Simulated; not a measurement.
Values are calculated unless marked as measured or tabulated.
The uranium ion U72+, 20 electrons, occupied as [Ar] 3d2. Level of theory: scalar-relativistic Kohn-Sham, BLYP, spin-polarised, spherical densities, finite nucleus; open shells are filled with parallel spins first (spin-orbit coupling, left out, can overturn this in heavy ions); Fermi nuclear charge, rms radius 5.8571 fm (a radial shooting solver on a logarithmic mesh with Libxc functionals).

Radial electron density D(r) = 4 pi r^2 rho(r):

r (bohr),D(r) (e/bohr),spin D(r)
0.0006069,11.18,-0.000233
0.0006788,13.05,-0.000272
0.0007532,15.04,-0.000312
0.0008425,17.48,-0.000362
0.0009349,20.07,-0.000414
0.001037,22.99,-0.000473
0.00116,26.55,-0.000543
0.001287,30.26,-0.000617
0.00144,34.74,-0.000704
0.001598,39.37,-0.000794
0.001773,44.46,-0.000891
0.001983,50.48,-0.00100
0.0022,56.55,-0.00112
0.002461,63.59,-0.00124
0.002731,70.54,-0.00136
0.00303,77.81,-0.00149
0.003389,85.89,-0.00161
0.003761,93.49,-0.00173
0.004207,101.6,-0.00183
0.004668,108.8,-0.00191
0.005179,115.4,-0.00194
0.005793,121.7,-0.00192
0.006428,126.4,-0.00180
0.00719,130.1,-0.00151
0.007978,132.0,-0.000984
0.008852,132.3,-0.0000606
0.009901,131.0,0.00169
0.01099,128.4,0.00451
0.01229,124.6,0.00972
0.01363,120.7,0.0180
0.01513,117.4,0.0316
0.01692,115.4,0.0563
0.01878,115.8,0.0939
0.02083,118.9,0.154
0.0233,125.7,0.258
0.02586,134.7,0.409
0.02892,146.0,0.658
0.03209,156.4,1.00
0.03561,164.3,1.50
0.03983,167.8,2.27
0.0442,164.7,3.23
0.04943,153.8,4.61
0.05485,138.0,6.21
0.06086,119.2,8.11
0.06808,99.68,10.4
0.07554,86.09,12.6
0.08449,78.98,14.8
0.09375,79.42,16.3
0.104,84.16,17.1
0.1164,89.39,16.9
0.1291,89.95,15.6
0.1444,83.04,13.2
0.1602,69.89,10.4
0.1778,52.90,7.49
0.1989,34.43,4.72
0.2207,20.28,2.75
0.2468,9.846,1.34
0.2739,4.312,0.599
0.3039,1.605,0.230
0.3399,0.4538,0.0685
0.3771,0.1149,0.0184
0.4218,0.02073,0.00358
0.4681,0.003341,0.000624

D(r) has 3 maxima, at r = 0.00857, 0.0398, 0.124 bohr, and minima at 0.0176, 0.0879 bohr, inside which lie 1.87, 10.66 electrons.

The run behind this took 0.13 s of wall time on one thread (processor not recorded).
